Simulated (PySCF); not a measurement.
Here is a job for PySCF.
```python
from pyscf import gto, scf, mcscf, mrpt
import numpy

mol = gto.M(
    atom='''
C    -1.165534    0.180738   -0.273109
C     0.284646    0.399194   -0.166848
F     1.017702   -0.578399    0.405617
H    -1.937601    1.469607   -1.525924
H    -1.673184    0.300409    0.693922
H    -1.366957   -0.833314   -0.617759
H     0.760616    1.362122   -0.117862
''',
    basis='sto-3g',
    charge=0,
    spin=1,
    verbose=4,
)

mf = scf.ROHF(mol)
mf.kernel()
mc = mcscf.CASCI(mf, 4, 3)
mc.fix_spin_(ss=0.75)
mc.kernel()
occ = numpy.linalg.eigvalsh(mc.fcisolver.make_rdm1(mc.ci, mc.ncas, mc.nelecas))[::-1]
ss = mc.fcisolver.spin_square(mc.ci, mc.ncas, mc.nelecas)[0]
print('natural occupations', occ.round(4), ' <S^2>', round(ss, 4))
e2 = mrpt.NEVPT(mc).kernel()
print('E(NEVPT2) = %.10f' % (mc.e_tot + e2))
```

### Question
Give the SCF-reference Mulliken (on the basis functions themselves) charges in atom order at the level CASCI(3,4)+NEVPT2/STO-3G (PySCF).

### Answer
C1 -0.11, C2 0.07, F3 -0.14, H4 -0.02, H5 0.07, H6 0.07, H7 0.06

### Question
Estimate the total energy that CASCI(3,4)+NEVPT2/STO-3G returns for this input.

### Answer
-175.081245 Ha

### Question
What NEVPT2 correction does CASCI(3,4)+NEVPT2/STO-3G give?

### Answer
-0.1042 Eh

### Question
Give the SCF-reference dipole moment at the level CASCI(3,4)+NEVPT2/STO-3G.

### Answer
0.69 D

### Question
Give the number of basis functions at the level CASCI(3,4)+NEVPT2/STO-3G.

### Answer
19

### Question
Predict the nuclear repulsion energy from CASCI(3,4)+NEVPT2/STO-3G.

### Answer
70.1628 Eh

These values belong to the state on which the SCF converged, which isn't shown to be the lowest.
